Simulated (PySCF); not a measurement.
WCp(NO)2Cl, C5H5ClN2O2W (singlet state).
Bonds: W1–C2, W1–C3, W1–C4, W1–C5, W1–C6, W1–N12, W1–N14, W1–Cl16, C2–C3, C2–C6, C3–C4, C4–C5, C5–C6, N12–O13, N14–O15. Hydrogens: H7 on C2; H8 on C3; H9 on C4; H10 on C5; H11 on C6.

Method: PySCF 2.14.0, PBE0-D3(BJ)/def2-SVP geometry optimisation, gas phase, def2 core potentials past Kr; density fitting, grid level 1; the optimiser is geomeTRIC in internal coordinates, started from a GFN2-xTB structure with every atom displaced at random (about 0.03 Å).

Step 0: E = -26657.1590 eV
```
atom  x, y, z in Å  |  force x, y, z in eV/Å
W1      0.0456   -0.1144   -0.8627   -3.240   2.972  -0.296
C2     -1.2908    0.0696    1.0805    1.207   0.252   0.737
C3     -0.3058    1.0612    1.1334    4.733   0.068   0.630
C4      1.1069    0.4015    1.1601   -8.304  -2.244  -0.981
C5      0.7427   -1.0281    1.0756    1.536   1.176   1.712
C6     -0.6632   -1.1733    1.0731   -0.076  -1.885   0.930
H7     -2.3039    0.2599    1.2296   -2.029   0.200  -0.168
H8     -0.3475    2.1411    1.3348   -0.568  -0.268  -0.487
H9      1.9624    0.8685    1.4288    3.192   1.515   0.423
H10     1.4768   -1.7970    1.2945   -0.049  -0.412  -0.381
H11    -1.1915   -2.1482    1.1646    0.405   0.671  -0.468
N12     1.4351   -0.0375   -1.9330   -1.523  -0.220   1.057
O13     2.3100    0.0678   -2.6295    4.142   0.393  -2.945
N14    -0.7819    1.1979   -1.9487    1.900  -2.207   1.335
O15    -1.1649    2.0362   -2.6255   -0.834   1.390  -0.634
Cl16   -1.0644   -1.8392   -1.9092   -0.492  -1.401  -0.462
```

Step 1: E = -26658.3673 eV
```
atom  x, y, z in Å  |  force x, y, z in eV/Å
W1      0.0138   -0.0983   -0.8914    0.208   0.045  -1.825
C2     -1.2859    0.0814    1.1362   -0.608   0.154   0.222
C3     -0.2751    1.0739    1.1293    1.491  -0.726   0.276
C4      0.9844    0.3750    1.1381   -0.324   0.296   0.565
C5      0.7351   -1.0410    1.1275    0.195   0.574   0.826
C6     -0.6707   -1.1904    1.1313    0.005  -0.316   0.390
H7     -2.3504    0.2824    1.2664   -0.008  -0.135  -0.365
H8     -0.3223    2.1530    1.2691   -0.403  -0.001  -0.290
H9      1.9219    0.8791    1.3683    0.227  -0.139  -0.460
H10     1.4800   -1.8171    1.3077   -0.077  -0.026  -0.333
H11    -1.1852   -2.1459    1.1862   -0.137  -0.041  -0.261
N12     1.5035   -0.0037   -2.0115   -1.214  -0.182   1.052
O13     2.4446    0.0963   -2.6771    0.325   0.097  -0.096
N14    -0.7544    1.1882   -1.9250    0.530  -0.303   0.139
O15    -1.1760    2.0804   -2.5268   -0.439   0.578  -0.176
Cl16   -1.0975   -1.9474   -1.9618    0.228   0.125   0.335
```

Step 2: E = -26658.5676 eV
```
atom  x, y, z in Å  |  force x, y, z in eV/Å
W1      0.0056   -0.0980   -0.9020   -0.281  -0.267  -1.052
C2     -1.2954    0.0785    1.1312    0.014   0.046   0.131
C3     -0.2435    1.0458    1.1151   -0.198   0.367   0.218
C4      0.9951    0.3752    1.1280    0.622   0.004   0.592
C5      0.7329   -1.0266    1.1607   -0.019  -0.195   0.370
C6     -0.6777   -1.1971    1.1520    0.202   0.119   0.236
H7     -2.3697    0.2824    1.2057    0.247  -0.055  -0.239
H8     -0.3173    2.1267    1.2032   -0.296   0.099  -0.210
H9      1.9639    0.8726    1.2809   -0.235  -0.271  -0.337
H10     1.4766   -1.8084    1.3060   -0.019  -0.074  -0.257
H11    -1.1961   -2.1513    1.1712   -0.051  -0.088  -0.141
N12     1.4895   -0.0045   -1.9775   -0.128  -0.042   0.273
O13     2.4623    0.1069   -2.6060   -0.040   0.030   0.127
N14    -0.7550    1.2070   -1.9172    0.091   0.137   0.041
O15    -1.2160    2.1255   -2.4610   -0.083   0.074   0.038
Cl16   -1.0894   -1.9687   -1.9241    0.174   0.117   0.209
```

Problem. Estimate the geometry and energy of step 3. (The exact step hangs on the optimiser's Hessian estimate; all steps are aligned on step 2, rigid shifts and turns removed.)

Solution. E = -26658.6773 eV, largest force 0.779 eV/Å
```
atom  x, y, z in Å  |  force x, y, z in eV/Å
W1     -0.0115   -0.1025   -0.9133   -0.638  -0.205   0.003
C2     -1.2826    0.0841    1.1214    0.183   0.000   0.145
C3     -0.2304    1.0596    1.1015   -0.344  -0.119   0.039
C4      1.0040    0.3662    1.1304    0.589   0.191   0.215
C5      0.7405   -1.0356    1.1849   -0.354   0.032   0.039
C6     -0.6720   -1.1972    1.1760    0.126   0.202  -0.020
H7     -2.3557    0.2847    1.1257    0.100  -0.006  -0.060
H8     -0.3577    2.1418    1.1072   -0.003  -0.017  -0.054
H9      1.9948    0.8354    1.1844   -0.245  -0.138  -0.100
H10     1.4774   -1.8324    1.2644    0.025  -0.009  -0.101
H11    -1.2003   -2.1488    1.1558    0.001  -0.006  -0.016
N12     1.4792   -0.0113   -1.9330    0.679   0.120  -0.363
O13     2.4911    0.1129   -2.5022   -0.156  -0.033   0.163
N14    -0.7704    1.2304   -1.8985   -0.140   0.223   0.058
O15    -1.2656    2.1749   -2.3734    0.162  -0.196   0.079
Cl16   -1.0753   -1.9962   -1.8649    0.014  -0.036  -0.027
```

The energy changes by -0.1097 eV. The first-order estimate −F·Δx gives -0.1980 eV and the mean of the old and new forces, exact on a quadratic surface, -0.1075 eV. The step makes an angle of 65° with the force vector and moves no atom by more than 0.112 Å.

What follows is the cost of the whole optimisation. Hardware: one thread, Arm Neoverse V2 (aarch64), no GPU, shared host with 96 logical CPUs at a one-minute load of 45. Cost: 6.6 min, 0.98 GiB resident at most.
